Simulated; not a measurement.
The lawrencium ion Lr38+, 65 electrons, occupied as [Kr] 4d10 4f14 5s2 5p3. All-electron calculation, scalar-relativistic Kohn-Sham, exchange-only LDA, spin-polarised, spherical densities, point nucleus; open shells are filled with parallel spins first (spin-orbit coupling, left out, can overturn this in heavy ions). Program: a radial shooting solver on a logarithmic mesh with Libxc functionals.

Radial electron density D(r) = 4 pi r^2 rho(r):

| r (bohr) | D(r) (e/bohr) | spin D(r) |
|---|---|---|
| 0.001208 | 51.59 | -0.000217 |
| 0.001373 | 58.95 | -0.0000296 |
| 0.00156 | 67.02 | 0.000292 |
| 0.001787 | 76.35 | 0.000857 |
| 0.002031 | 85.77 | 0.00171 |
| 0.002309 | 95.65 | 0.00301 |
| 0.002624 | 105.8 | 0.00498 |
| 0.002982 | 116.0 | 0.00792 |
| 0.003389 | 125.9 | 0.0123 |
| 0.003883 | 135.6 | 0.0190 |
| 0.004413 | 143.5 | 0.0283 |
| 0.005016 | 149.7 | 0.0415 |
| 0.005701 | 153.8 | 0.0600 |
| 0.006479 | 155.5 | 0.0857 |
| 0.007364 | 154.7 | 0.121 |
| 0.00837 | 151.4 | 0.167 |
| 0.009589 | 146.1 | 0.232 |
| 0.0109 | 140.4 | 0.310 |
| 0.01239 | 135.5 | 0.405 |
| 0.01408 | 133.1 | 0.515 |
| 0.016 | 134.9 | 0.635 |
| 0.01819 | 142.0 | 0.752 |
| 0.02083 | 155.3 | 0.855 |
| 0.02368 | 171.7 | 0.905 |
| 0.02691 | 188.8 | 0.886 |
| 0.03059 | 202.6 | 0.777 |
| 0.03477 | 209.0 | 0.579 |
| 0.03951 | 205.8 | 0.326 |
| 0.04527 | 193.3 | 0.0820 |
| 0.05145 | 177.8 | -0.0123 |
| 0.05848 | 166.1 | 0.128 |
| 0.06646 | 164.6 | 0.530 |
| 0.07554 | 174.6 | 1.09 |
| 0.08585 | 190.9 | 1.55 |
| 0.09836 | 203.2 | 1.61 |
| 0.1118 | 199.8 | 1.13 |
| 0.1271 | 180.4 | 0.380 |
| 0.1444 | 153.8 | -0.0494 |
| 0.1641 | 134.3 | 0.394 |
| 0.1865 | 130.8 | 1.67 |
| 0.212 | 139.8 | 2.93 |
| 0.2429 | 147.9 | 3.03 |
| 0.2761 | 140.9 | 1.69 |
| 0.3138 | 117.8 | 0.184 |
| 0.3566 | 86.91 | 0.319 |
| 0.4053 | 58.97 | 2.80 |
| 0.4606 | 39.01 | 6.29 |
| 0.5278 | 25.17 | 8.49 |
| 0.5998 | 15.82 | 7.82 |
| 0.6817 | 8.630 | 5.29 |
| 0.7748 | 3.794 | 2.65 |
| 0.8806 | 1.274 | 0.968 |
| 1.001 | 0.3129 | 0.253 |
| 1.147 | 0.04783 | 0.0408 |
| 1.303 | 0.005421 | 0.00481 |
| 1.481 | 0.0003929 | 0.000360 |

D(r) has 4 maxima, at r = 0.00658, 0.0356, 0.102, 0.247 bohr, and minima at 0.0143, 0.0633, 0.179 bohr, inside which lie 1.81, 10.65, 30.39 electrons.

Time and hardware: the run behind this took 0.28 s (wall time) on one thread (processor not recorded).
